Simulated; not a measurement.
Cost and result up the ladder for the cluster Ge2C5 (7 atoms). Total charge 0; singlet. Geometry: r2SCAN-D4/def2-SVP.

```
atom   x (Å)   y (Å)   z (Å)
 Ge1  -0.258   1.580   1.118
 Ge2   1.092  -1.784  -1.542
  C3  -0.178  -0.915  -0.531
  C4   1.456   1.070   0.172
  C5   0.977  -0.018  -0.362
  C6  -1.214  -0.367   0.194
  C7  -1.874   0.435   0.951
```

The program on 4 threads of Arm Neoverse V1 on a shared host. Times are rough, and most runs start from the orbitals of an earlier one. No level here is sound enough to serve as a yardstick. Binding counts from free atoms at the same level (Ge triplet, C triplet; other spins of the atoms weren't run), without zero-point energy or a counterpoise term.

B3LYP takes the VWN-RPA correlation. Correlated methods freeze 23 core orbitals; core or outer-core shells of Ge are correlated, in sets that lack core-valence functions. The rows differ in basis, and correlated rows in double-zeta sets carry the largest basis error. Another isomer (singlet) lies 0.40 eV lower at PBE0-D4/def2-TZVP; other spin states weren't run for this one.

Correlated methods converge slowly with the basis, most of all in double-zeta sets.

| level | functions | binding energy per atom (eV) | remarks |
| --- | --- | --- | --- |
| PBE0-D4/def2-TZVP | 251 | 4.93 | restricted SCF unstable in HF |
| CCSD(T)/def2-SVP | 134 | 4.48 | restricted SCF unstable |
| PBE-D4/def2-TZVP (with forces) | 251 | 5.21 | restricted SCF unstable in HF |
| ωB97M-V/def2-TZVP | 251 | 4.76 | restricted SCF unstable in HF |
| B3LYP-D4/def2-TZVP | 251 | 4.80 | restricted SCF unstable in HF |
| r2SCAN-D4/def2-TZVP | 251 | 4.91 | restricted SCF unstable in HF |

(1) Estimate how long each takes.

Results:

(1) PBE-D4/def2-TZVP (with forces) 3.8 s; B3LYP-D4/def2-TZVP 6 s; PBE0-D4/def2-TZVP 7.5 s; r2SCAN-D4/def2-TZVP 7.5 s; ωB97M-V/def2-TZVP 16 s; CCSD(T)/def2-SVP 28 s. On shared hardware such times vary by a factor of up to 3.
